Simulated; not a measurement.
Reactions of `[SiH3][CH2][SnH2][Cl]`.

Gas-phase electronic energies from the program, PBE0-D4/def2-TZVP geometries. CBS: MP2 limit from def2 TZ/QZ plus the TZ coupled-cluster correction, frozen cores. This one scheme is used for every species, atoms too. Double bonds are as drawn, so ΔE can hold a change between cis and trans. Functionals use def2-TZVPP. No spin–orbit coupling; open shells (•) take unrestricted orbitals. Spin–orbit coupling would lower the free atoms: a little for C, Cl, Si; strongly for Sn. Elements past krypton have def2 core potentials. Bonds to Se, Sn are less sure, by a few kJ/mol each and by 10 to 20 or more in all where they break to atoms, as the def2 sets lack core-valence functions. Scalar relativity is left out up to krypton. Each species was taken in one conformer, which may not be the lowest.

| reaction | PBE-D4 (eV) | B2PLYP (eV) |
| --- | --- | --- |
| `[SiH3][CH2][SnH2][Cl]` → `C[SiH](Cl)[SnH3]` | -0.52 | -0.39 |
| `[SiH3][CH2][SnH2][Cl]` + `C[SiH2][AlH][OH]` → `C[SiH2][AlH][O][SiH3]` + `[CH3][SnH2][Cl]` | -0.96 | -1.15 |
| `[SiH3][CH2][SnH2][Cl]` + `O=C=NCF` → `O=C=[N][SnH2][Cl]` + `FCC[SiH3]` | -0.57 | -0.70 |
| `[SiH3][CH2][SnH2][Cl]` + `C/N=C\N` → `C/N=C/N[SiH3]` + `[CH3][SnH2][Cl]` | -0.57 | -0.68 |
| `[SiH3][CH2][SnH2][Cl]` + `COB(O)F` → `COB(F)O[SiH3]` + `[CH3][SnH2][Cl]` | -0.77 | -0.96 |
| `[SiH3][CH2][SnH2][Cl]` + `CC[SeH]` → `CC[Se][SiH3]` + `[CH3][SnH2][Cl]` | -0.62 | -0.61 |
| `[SiH3][CH2][SnH2][Cl]` → C• + Cl• + 7 H• + Si• + Sn• | 34.04 | 33.62 |
| `[SiH3][CH2][SnH2][Cl]` → `[SiH3][SnH2][CH2]Cl` | 1.38 | 1.54 |
| `[SiH3][CH2][SnH2][Cl]` + silanol → `[SiH3][O][SnH2][Cl]` + `C[SiH3]` | -0.45 | -0.54 |
| `[SiH3][CH2][SnH2][Cl]` + H₂ → `[Cl][SnH3]` + `C[SiH3]` | -0.26 | -0.34 |

Problem. Give the CCSD(T)/CBS values in the same order. (Best estimate.)

Solution. Computed: -0.34, -1.08, -0.69, -0.62, -0.88, -0.59, 34.46, 1.56, -0.48, -0.18 eV.

Largest T1 diagnostic: 0.015, for `O=C=NCF`.

Wall times of runs on species here (2 to 14 atoms): PBE-D4/def2-TZVPP single point (20 runs), 0.1 to 4.3 s each; PBE0-D4/def2-TZVPP single point (20 runs), 0.05 to 6 s each; PBE0-D4/def2-TZVP relaxation (20 runs), 0.15 s to 2.2 min each; PBE0-D4/def2-TZVP vibrational analysis (16 runs), 0.15 s to 3.4 min each; CCSD(T)/def2-TZVPP single point (20 runs), 0.1 s to 9.1 min each. They ran on 2 to 4 threads of various Arm Neoverse and Intel Xeon processors (where recorded). Some hosts were shared with other jobs. The program was a development build.
